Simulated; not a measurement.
Basis-set extrapolation for C$_{2}$H$_{8}$BFSi, SMILES `BC(F)C[SiH3]` (PBE0-D4/def2-TZVP geometry, frozen core, the Gaussian-basis code of the program). Multiplicity 1, RHF reference.

|  | def2-TZVPP | def2-QZVPP |
| --- | --- | --- |
| HF | -493.508047 | -493.526302 |
| MP2 correlation | -0.824233 | -0.885992 |
| CCSD(T) correlation | -0.910853 | not run |

Energies in hartree. Use E(X) = E(∞) + A·exp(−7.88·√X) for Hartree–Fock and E(X) = E(∞) + B·X^(−2.97) for correlation, with X = 3 and 4, and add CCSD(T) minus MP2 of the smaller set to the MP2 limit.

What is the CCSD(T) energy at the basis-set limit?

HF limit: -493.526302 + (-0.018255) × 0.13774 = -493.52882. MP2 limit: -0.885992 + (-0.061759) × 0.74074 = -0.93174. Higher-order term: -0.910853 − (-0.824233) = -0.08662. Total: -494.54718 hartree, 80.5 kcal/mol below CCSD(T)/def2-TZVPP.

Wall-clock times of runs on this molecule (13 atoms): PBE0-D4/def2-TZVPP single point, 6.5 s; CCSD(T)/def2-TZVPP single point, 6.1 min. They ran on 4 threads (processor not recorded). The program was a development build.
